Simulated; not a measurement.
The neptunium ion Np4+, 89 electrons, occupied as [Rn] 5f3 (the NIST ground configuration). Calculated with a radial shooting solver on a logarithmic mesh with Libxc functionals: scalar-relativistic Kohn-Sham, PW91, spin-unpolarised, spherical densities, finite nucleus; Fermi nuclear charge, rms radius 5.7436 fm.

Unscreened Slater integrals over Kohn-Sham orbitals (cm^-1).

F0(5f,5f): 156460
F2(5f,5f): 78381
F4(5f,5f): 51194
F6(5f,5f): 37564
F0(5f,6p): 129520
F2(5f,6p): 59654
G2(5f,6p): 40646
G4(5f,6p): 30099
F0(5f,6s): 146000
G3(5f,6s): 47920
F0(5f,5d): 183010
F2(5f,5d): 86475
F4(5f,5d): 55491
G1(5f,5d): 101920
G3(5f,5d): 62938
G5(5f,5d): 44896
F0(6p,6p): 116530
F2(6p,6p): 64216
F0(6p,6s): 126080
G1(6p,6s): 79520
F0(6p,5d): 141220
F2(6p,5d): 48278
G1(6p,5d): 14371
G3(6p,5d): 13797
F0(6s,6s): 139860
F0(6s,5d): 164080
G2(6s,5d): 28677
F0(5d,5d): 229820
F2(5d,5d): 121900
F4(5d,5d): 83092

Derived for the open shells (J is the average intra-shell exchange parameter used in DFT+U). 5f: F4/F2 = 0.653, F6/F2 = 0.479, J = (286 F2 + 195 F4 + 250 F6)/6435 = 6494 cm^-1.

The run behind this took 0.23 s of wall time on one thread of Arm Neoverse N1. The host was shared, so the time is rough.
